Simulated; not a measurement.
Compare A (`CN([SiH2]Cl)[SiH2]Cl`) with its isomer B (`C[SiH](Cl)N[SiH2]Cl`).

Isolated molecules relaxed with PBE0-D4/def2-TZVP; ΔE leaves out vibrations. CCSD(T)/CBS is the MP2 limit (def2-TZVPP, def2-QZVPP) plus CCSD(T) − MP2 in def2-TZVPP, frozen cores. Functionals use def2-TZVPP. B3LYP here is the variant with VWN-RPA as its local correlation; programs differ in this. One conformer a species, not always the lowest.

Which is lower in electronic energy at CCSD(T)/CBS, and by how much? (An estimate is asked.)

Computed: B, by 22.1 kcal/mol.

Give E(B) − E(A) in kcal/mol with CCSD/def2-TZVPP, B3LYP-D4, r2SCAN-D4, HF/def2-TZVPP, B2PLYP, CCSD(T)/def2-TZVPP, ωB97M-V. (Best estimate.)

The program gave: CCSD/def2-TZVPP -21.6, B3LYP-D4 -21.6, r2SCAN-D4 -23.2, HF/def2-TZVPP -21.4, B2PLYP -21.8, CCSD(T)/def2-TZVPP -21.4, ωB97M-V -22.6. None reverses the order clearly.

Largest T1 diagnostic: 0.010.

Wall-clock times of runs on species here: PBE0-D4/def2-TZVP relaxation (2 runs), 49 to 63 s each. They ran on one NVIDIA H100 GPU, with 2 threads of AMD EPYC 7R13. Shared hosts and GPUs; development build.
